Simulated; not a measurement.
Values are calculated unless marked as measured or tabulated.
Md, 101 electrons, occupied as [Rn] 5f13 6d1 7s1 (not the ground configuration). Level of theory: scalar-relativistic Kohn-Sham, PBEsol, spin-polarised, spherical densities, point nucleus; open shells are filled with parallel spins first (spin-orbit coupling, left out, can overturn this in heavy ions) (a radial shooting solver on a logarithmic mesh with Libxc functionals).

Normalised radial functions P(r) = r R(r), r in bohr:

```
   r/bohr * 5f down (the largest magnitude, 1.04, reaches the edge; | marks zero)
 0.001328                             *
 0.001571                             *
 0.001858                             *
  0.00218                             *
 0.002579                             *
 0.003027                             *
 0.003581                             *
 0.004202                             *
 0.004971                             *
  0.00588                             *
   0.0069                             *
 0.008162                             *
 0.009579                             *
  0.01133                             *
   0.0133                             *
  0.01573                             *
  0.01861                             *
  0.02184                             *
  0.02583                             *
  0.03031                             *
  0.03586                             *
  0.04208                             |*
  0.04978                             |*
  0.05888                             | *
   0.0691                             |  *
  0.08174                             |    *
  0.09592                             |     *
   0.1135                             |        *
   0.1332                             |          *
   0.1575                             |            *
   0.1863                             |             *
   0.2187                             |             *
   0.2587                             |           *
   0.3035                             |      *
   0.3591                             *
   0.4214                      *      |
   0.4985              *              |
   0.5897       *                     |
    0.692   *                         |
   0.8186  *                          |
   0.9606   *                         |
    1.136       *                     |
    1.333          *                  |
    1.577               *             |
    1.866                   *         |
     2.19                      *      |
     2.59                        *    |
     3.04                          *  |
    3.596                           * |
     4.22                            *|
    4.992                            *|
    5.905                             *
    6.929                             *
    8.197                             *
    9.619                             *
    11.38                             *
    13.35                             *
     15.8                             *
```

5f down: eigenvalue -4.998 eV, 1 radial node at r = 0.363 bohr, <r> = 1.09 bohr, 90 % of the charge inside 1.76 bohr.

Run time: the calculation behind this took 0.63 s of wall time on one thread (processor not recorded).
